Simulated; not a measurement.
`[CH3][Al]([CH3])[NH2]` + H₂O → `[CH3][Al]([NH2])[OH]` + CH₄  (formal hydrolysis of the Al–C bond)

Isolated molecules relaxed with PBE0-D4/def2-TZVP; ΔE leaves out vibrations. CCSD(T)/CBS is the MP2 limit (def2-TZVPP, def2-QZVPP) plus CCSD(T) − MP2 in def2-TZVPP, frozen cores. This one scheme is used for every species. Functionals use def2-TZVPP. Each species was taken in one conformer, which may not be the lowest.

```csv
level,ΔE (kJ/mol),difference from CCSD(T)/CBS
PBE0-D4,-136.1,5.4
ωB97M-V,-142.1,-0.6
B2PLYP,-149.7,-8.2
PBE-QIDH,-142.1,-0.6
BLYP,-148.5,-7.0
r2SCAN0,-145.7,-4.2
MP2/def2-TZVPP,-146.2,-4.7
SCS-MP2/def2-TZVPP,-149.0,-7.5
HF/CBS(def2),-157.7,-16.2
MP2/CBS(def2),-144.3,-2.8
CCSD(T)/CBS,-141.5,0
```

Largest T1 diagnostic among the species: 0.011.

From BLYP to BHLYP (50 % exact exchange), in def2-TZVPP and without D4, ΔE moves by −4.5 kJ/mol. In def2-TZVPP, CCSD(T) changes the Hartree–Fock value by +13.9 kJ/mol (the triples alone add +1.8 kJ/mol) and MP2 changes it by +11.2 kJ/mol. At CCSD(T), def2-SVP lies −7.5 kJ/mol from the extrapolated value and def2-TZVPP −2.0 kJ/mol.

CCSD(T)/CBS has its own doubt, a few kJ/mol and more with outer-core shells, so smaller differences from it don't rank the levels.

Wall-clock times of runs on species here (3 to 12 atoms): PBE0-D4/def2-TZVPP single point (4 runs), 0.2 to 2.8 s each; PBE0-D4/def2-TZVP vibrational analysis (4 runs), 0.8 s to 2.2 min each. They ran on 2 to 4 threads of Arm Neoverse V1 (where recorded). Some hosts were shared, and the program was a development build.
